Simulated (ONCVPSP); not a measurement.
## PBEsol ONCV dataset for einsteinium, scalar-relativistic all-electron reference.

```json
{
 "Element": "Es",
 "Generator": "ONCVPSP 4.0.1",
 "Type": "optimised norm-conserving Vanderbilt (ONCV)",
 "Functional": "PBEsol",
 "Relativity": "scalar-relativistic",
 "Frozen core": "[Xe] 4f14 5d10",
 "Valence charge": "21",
 "Reference configuration": "5f11 6s2 6p6 7s1 7p1",
 "Partial waves": "6s+7s: rc 1.80 bohr, ncon 4, nbas 8, qcut 8.4 1/bohr, 2 projectors; 6p+7p: rc 3.25 bohr, ncon 3, nbas 8, qcut 4.2 1/bohr, 2 projectors; d scattering state at 0.39 Ha: rc 2.50 bohr, ncon 4, nbas 8, qcut 4.5 1/bohr, 2 projectors, debl 2.2 Ha; 5f: rc 1.25 bohr, ncon 4, nbas 9, qcut 11.2 1/bohr, 1 projector",
 "Local potential": "polynomial inside 1.00 bohr (lpopt 5, dvloc0 6 Ha)",
 "Core correction": "Teter function, fcfact 2.75, rcfact 1.7"
}
```

All-electron outer shells of the reference configuration (PBEsol, scalar-relativistic, ld1.x):

```
shell  level (eV)  outermost node (bohr)  outermost maximum (bohr)
   5d     -133.29                   0.38                      0.69
   6s      -60.18                   0.67                      1.17
   6p      -26.50                   0.77                      1.43
   5f       -6.44                   0.38                      0.84
   7s       -5.16                   1.53                      3.13
   7p       -1.66                   2.01                      4.85
```

**Question.** Does the generator finish with these settings?

**Answer.** No. ONCVPSP 4.0.1 stopped with "ERROR pspot: first pseudo wave function has node, program will stop": the optimised pseudo-wave of the first projector has a node, so the radial equation cannot be inverted for a potential. It happened in the s channel.

Time and hardware: the ONCVPSP run behind this lasted 0.39 s of wall time on one thread (processor not recorded).
